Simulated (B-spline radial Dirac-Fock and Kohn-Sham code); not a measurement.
## The L2-M23M23 Auger spectrum of Pu⁵⁺

System: Pu⁵⁺, configuration [Rn] 5f3.

Input of the calculation (task.json; shells as n, l, electrons):

```json
{"items": [{
  "Z": 94,
  "q": 5,
  "cfg": [[1, 0, 2], [2, 0, 2], [2, 1, 6], [3, 0, 2], [3, 1, 6], [3, 2, 10], [4, 0, 2], [4, 1, 6], [4, 2, 10], [4, 3, 14], [5, 0, 2], [5, 1, 6], [5, 2, 10], [5, 3, 3], [6, 0, 2], [6, 1, 6]],
  "A": 244,
  "rrms": 5.8948,
  "do": ["binding", "quiet", "double"]
}]}
```

Run with: `python xray_run.py task.json out`

Method: relaxed Dirac-Fock hole states (ΔSCF) with Breit and QED corrections and a finite nucleus. Computed with an atomic code on a B-spline grid. The two-hole levels come from diagonalising the Coulomb interaction among the jj configurations; intensities are independent-particle Coulomb rates. Kinetic energies are from the vacuum level. The model has no electron correlation. Open outer shells are spectators and are not coupled to the holes.

```
kinetic energy (eV)  J  leading jj holes (weight)  leading LS term (weight)
            10964.9  0                M2M2 (1.00)                ³P0 (0.66)
            11962.2  2                M2M3 (1.00)                ¹D2 (0.68)
            11974.9  1                M2M3 (1.00)                ³P1 (1.00)
            12933.7  0                M3M3 (1.00)                ¹S0 (0.66)
            12959.0  2                M3M3 (1.00)                ³P2 (0.68)
```

The intensity is shared as follows: 11962.2 eV 48.0 %, 10964.9 eV 28.7 %, 11974.9 eV 22.2 %, 12933.7 eV 0.6 %, 12959.0 eV 0.4 %.

The strongest line, by its leading LS label ¹D2, lies at 11962.2 eV. The mean weight of the leading component is 1.00 in jj and 0.73 in LS coupling, so jj labels describe these levels better.
